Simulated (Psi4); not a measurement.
C3H8N, charge -1, singlet, geometry from GFN2-xTB (a state made from the parent by changing its charge) (a gas-phase anion, which may not be bound at this level), atoms displaced at random by about 0.08 Å a coordinate; PBE0/6-31G, gradient in Psi4.

The Psi4 input:
```
memory 2 GB

molecule mol {
-1 1
C    -1.140789    0.971464    0.406022
C    -0.113109   -0.046321   -0.385305
C     1.448483    0.218985    0.060244
N    -0.267844   -1.498923   -0.271898
H    -0.872301    2.088018    0.147514
H    -0.870859    0.776223    1.450138
H    -1.965114    0.603605    0.247873
H    -0.194474    0.252845   -1.365064
H     1.642207    1.421126   -0.373047
H     1.552798    0.107886    1.058779
H     2.250290   -0.268712   -0.595132
H    -1.279151   -1.835059   -0.417787
symmetry c1
no_reorient
no_com
}

set {
  basis 6-31g
  reference rks
}

gradient('pbe0')
print_variables()
```

It wrote (shortened):

```
gradient() will perform analytic gradient computation.

   => Loading Basis Set <=

    Name: 6-31G
    Role: ORBITAL
    Keyword: BASIS

         ---------------------------------------------------------
                                   SCF
               by Justin Turney, Rob Parrish, Andy Simmonett
                          and Daniel G. A. Smith
                              RKS Reference
         ---------------------------------------------------------

  ==> Geometry <==

    Molecular point group: c1
    Full point group: C1

    Geometry (in Angstrom), charge = -1, multiplicity = 1:

       Center              X                  Y                   Z               Mass
    ------------   -----------------  -----------------  -----------------  -----------------
         C           -1.140789000000     0.971464000000     0.406022000000    12.000000000000
         C           -0.113109000000    -0.046321000000    -0.385305000000    12.000000000000
         C            1.448483000000     0.218985000000     0.060244000000    12.000000000000
         N           -0.267844000000    -1.498923000000    -0.271898000000    14.003074004430
         H           -0.872301000000     2.088018000000     0.147514000000     1.007825032230
         H           -0.870859000000     0.776223000000     1.450138000000     1.007825032230
         H           -1.965114000000     0.603605000000     0.247873000000     1.007825032230
         H           -0.194474000000     0.252845000000    -1.365064000000     1.007825032230
         H            1.642207000000     1.421126000000    -0.373047000000     1.007825032230
         H            1.552798000000     0.107886000000     1.058779000000     1.007825032230
         H            2.250290000000    -0.268712000000    -0.595132000000     1.007825032230
         H           -1.279151000000    -1.835059000000    -0.417787000000     1.007825032230

  Running in c1 symmetry.

  Rotational constants: A =      0.27474  B =      0.24031  C =      0.14380 [cm^-1]
  Rotational constants: A =   8236.59182  B =   7204.18678  C =   4310.89674 [MHz]
  Nuclear repulsion =  122.312778426121582

  Charge       = -1
  Multiplicity = 1
  Electrons    = 34
  Nalpha       = 17
  Nbeta        = 17

  ==> Algorithm <==

  SCF Algorithm Type is DF.
  DIIS enabled.
  MOM disabled.
  Fractional occupation disabled.
  Guess Type is SAD.
  Energy threshold   = 1.00e-08
  Density threshold  = 1.00e-08
  Integral threshold = 1.00e-12

  ==> Primary Basis <==

  Basis Set: 6-31G
    Blend: 6-31G
    Number of shells: 36
    Number of basis functions: 52
    Number of Cartesian functions: 52
    Spherical Harmonics?: false
    Max angular momentum: 1

  ==> DFT Potential <==

   => LibXC <=

    Version 7.1.2
    S. Lehtola, C. Steigemann, M. J. T. Oliveira, and M. A. L. Marques,  SoftwareX 7, 1–5 (2018) (10.1016/j.softx.2017.11.002)

   => Composite Functional: PBE0 <=

    PBE0 Hyb-GGA Exchange-Correlation Functional

    C. Adamo and V. Barone,  J. Chem. Phys. 110, 6158 (1999) (10.1063/1.478522)
    M. Ernzerhof and G. E. Scuseria,  J. Chem. Phys. 110, 5029 (1999) (10.1063/1.478401)

    Deriv               =              1
    GGA                 =           TRUE
    Meta                =          FALSE

    Exchange Hybrid     =           TRUE
    MP2 Hybrid          =          FALSE

   => Exchange Functionals <=

    0.7500   Perdew, Burke & Ernzerhof

   => Exact (HF) Exchange <=

    0.2500               HF

   => Correlation Functionals <=

    1.0000   Perdew, Burke & Ernzerhof

   => LibXC Density Thresholds  <==

    XC_HYB_GGA_XC_PBEH:  1.00E-15

   => Molecular Quadrature <=

    Radial Scheme          =       TREUTLER
    Pruning Scheme         =           NONE
    Nuclear Scheme         =       TREUTLER

    Blocking Scheme        =         OCTREE
    BS radius alpha        =              1
    Pruning alpha          =              1
    Radial Points          =             75
    Spherical Points       =            302
    Total Points           =         255842
    Total Blocks           =           1962
    Max Points             =            256
    Max Functions          =             52
    Weights Tolerance      =       1.00E-15

   => Loading Basis Set <=

    Name: (6-31G AUX)
    Role: JKFIT
    Keyword: DF_BASIS_SCF

  ==> Integral Setup <==

  SCF_SUBTYPE=INCORE selected. In-core MEM_DF algorithm will be used.
  Using in-core AOs.

  ==> MemDFJK: Density-Fitted J/K Matrices <==

    J tasked:                   Yes
    K tasked:                   Yes
    wK tasked:                   No
    Algorithm:                 Core
    Schwarz Cutoff:           1E-12
    Mask sparsity (%):       0.2219
    Fitting Condition:        1E-10

   => Auxiliary Basis Set <=

  Basis Set: (6-31G AUX)
    Blend: CC-PVDZ-JKFIT
    Number of shells: 168
    Number of basis functions: 524
    Number of Cartesian functions: 524
    Spherical Harmonics?: false
    Max angular momentum: 3

  Minimum eigenvalue in the overlap matrix is 7.0945648783E-03.
  Reciprocal condition number of the overlap matrix is 1.3829056879E-03.
    Using symmetric orthogonalization.

  ==> Pre-Iterations <==

  SCF Guess: Superposition of Atomic Densities via on-the-fly atomic UHF (no occupation information).

   -------------------------
    Irrep   Nso     Nmo
   -------------------------
     A         52      52
   -------------------------
    Total      52      52
   -------------------------

  ==> Iterations <==

                           Total Energy        Delta E     RMS |[F,P]|

   @DF-RKS iter SAD:  -172.56601354203653   -1.72566e+02   0.00000e+00
   @DF-RKS iter   1:  -172.93428872350572   -3.68275e-01   1.87450e-02 DIIS/ADIIS
   @DF-RKS iter   2:  -170.81246809728842    2.12182e+00   3.47240e-02 DIIS/ADIIS
   @DF-RKS iter   3:  -173.33338490122756   -2.52092e+00   8.58880e-03 DIIS/ADIIS
   @DF-RKS iter   4:  -173.44275743754136   -1.09373e-01   3.02294e-03 DIIS/ADIIS
[...]
  @DF-RKS Final Energy:  -173.45611676793465
    Total Energy =                       -173.4561167679346454
[...]
     Multipole            Electronic (a.u.)      Nuclear  (a.u.)        Total (a.u.)
 ------------------------------------------------------------------------------------

 L = 1.  Multiply by 2.5417464519 to convert [e a0] to [Debye]
 Dipole X            :          0.7812740           -0.8390422           -0.0577682
 Dipole Y            :          2.5010615           -0.9103963            1.5906651
 Dipole Z            :          2.6647400           -2.3890787            0.2756613
 Magnitude           :                                                    1.6154076

 ------------------------------------------------------------------------------------

         ------------------------------------------------------------
                                   SCF GRAD
                          Rob Parrish, Justin Turney,
                       Andy Simmonett, and Alex Sokolov
         ------------------------------------------------------------

  ==> Geometry <==

    Molecular point group: c1
    Full point group: C1

    Geometry (in Angstrom), charge = -1, multiplicity = 1:

       Center              X                  Y                   Z               Mass
    ------------   -----------------  -----------------  -----------------  -----------------
         C           -1.140789000000     0.971464000000     0.406022000000    12.000000000000
         C           -0.113109000000    -0.046321000000    -0.385305000000    12.000000000000
         C            1.448483000000     0.218985000000     0.060244000000    12.000000000000
         N           -0.267844000000    -1.498923000000    -0.271898000000    14.003074004430
         H           -0.872301000000     2.088018000000     0.147514000000     1.007825032230
         H           -0.870859000000     0.776223000000     1.450138000000     1.007825032230
         H           -1.965114000000     0.603605000000     0.247873000000     1.007825032230
         H           -0.194474000000     0.252845000000    -1.365064000000     1.007825032230
         H            1.642207000000     1.421126000000    -0.373047000000     1.007825032230
         H            1.552798000000     0.107886000000     1.058779000000     1.007825032230
         H            2.250290000000    -0.268712000000    -0.595132000000     1.007825032230
         H           -1.279151000000    -1.835059000000    -0.417787000000     1.007825032230

  Nuclear repulsion =  122.312778426121582

  ==> Basis Set <==

  Basis Set: 6-31G
    Blend: 6-31G
    Number of shells: 36
    Number of basis functions: 52
    Number of Cartesian functions: 52
    Spherical Harmonics?: false
    Max angular momentum: 1

  ==> DFJKGrad: Density-Fitted SCF Gradients <==

    Gradient:                    1
    J tasked:                  Yes
    K tasked:                  Yes
    wK tasked:                  No
    Integrals threads:           1
    Schwarz Cutoff:          1E-12
    Fitting Condition:       1E-10

   => Auxiliary Basis Set <=

  Basis Set: (6-31G AUX)
    Blend: CC-PVDZ-JKFIT
    Number of shells: 168
    Number of basis functions: 524
    Number of Cartesian functions: 524
    Spherical Harmonics?: false
    Max angular momentum: 3

  ==> DFT Potential <==

   => LibXC <=

    Version 7.1.2
    S. Lehtola, C. Steigemann, M. J. T. Oliveira, and M. A. L. Marques,  SoftwareX 7, 1–5 (2018) (10.1016/j.softx.2017.11.002)

   => Composite Functional: PBE0 <=

    PBE0 Hyb-GGA Exchange-Correlation Functional

    C. Adamo and V. Barone,  J. Chem. Phys. 110, 6158 (1999) (10.1063/1.478522)
    M. Ernzerhof and G. E. Scuseria,  J. Chem. Phys. 110, 5029 (1999) (10.1063/1.478401)

    Deriv               =              1
    GGA                 =           TRUE
    Meta                =          FALSE

    Exchange Hybrid     =           TRUE
    MP2 Hybrid          =          FALSE

   => Exchange Functionals <=

    0.7500   Perdew, Burke & Ernzerhof

   => Exact (HF) Exchange <=

    0.2500               HF

   => Correlation Functionals <=

    1.0000   Perdew, Burke & Ernzerhof

   => LibXC Density Thresholds  <==

    XC_HYB_GGA_XC_PBEH:  1.00E-15

   => Molecular Quadrature <=

    Radial Scheme          =       TREUTLER
    Pruning Scheme         =           NONE
    Nuclear Scheme         =       TREUTLER

    Blocking Scheme        =         OCTREE
    BS radius alpha        =              1
    Pruning alpha          =              1
    Radial Points          =             75
    Spherical Points       =            302
    Total Points           =         255842
    Total Blocks           =           1962
    Max Points             =            256
    Max Functions          =             52
    Weights Tolerance      =       1.00E-15

  -Total Gradient:
     Atom            X                  Y                   Z
    ------   -----------------  -----------------  -----------------
       1       -0.233333882972    -0.072146391204    -0.031736404198
       2       -0.025944678510     0.042519671919    -0.052266882034
       3        0.025850745763    -0.075319296134     0.132732542621
       4        0.011804073974    -0.002526102593    -0.016606923248
       5        0.021504533026     0.038170624034    -0.006766475802
       6        0.004136628274    -0.006779697320    -0.006266429362
       7        0.188342451360     0.062317266679     0.042014512027
       8        0.000931723471    -0.030288709959     0.065197707093
       9        0.006601074349     0.050534057324    -0.036374850463
      10       -0.012906119815     0.006706266482    -0.067902119835
      11        0.028479884786     0.005077027657    -0.021633145464
      12       -0.015472926442    -0.018248896217    -0.000389942397

  Variable Map:
  ----------------------------------------------------------------------------
[...]
  Array Variable Map:
  ----------------------------------------------------------------------------
[...]
[...]
```
